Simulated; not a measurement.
Values are calculated unless marked as measured or tabulated.
Pu+, configuration [Rn] 5f6 7d1 (not the ground configuration). Code: a radial shooting solver on a logarithmic mesh with Libxc functionals. Model: scalar-relativistic Kohn-Sham, PBE, spin-polarised, spherical densities, finite nucleus; open shells are filled with parallel spins first (spin-orbit coupling, left out, can overturn this in heavy ions); Fermi nuclear charge, rms radius 5.8948 fm.

X-ray form factor f0, the Fourier transform of the density (f0(0) = 93):

sin(theta)/lambda (1/angstrom)  f0 (electrons)
0.05                                    91.214
0.1                                     88.088
0.15                                    84.104
0.2                                     79.445
0.25                                    74.748
0.3                                     70.339
0.4                                     62.732
0.5                                     56.531
0.6                                     51.298
0.8                                     42.825
1                                       36.378
1.25                                    30.167
1.5                                     25.191
2                                       18.204

Cost: the calculation behind this needed 0.45 s on one thread (processor not recorded).
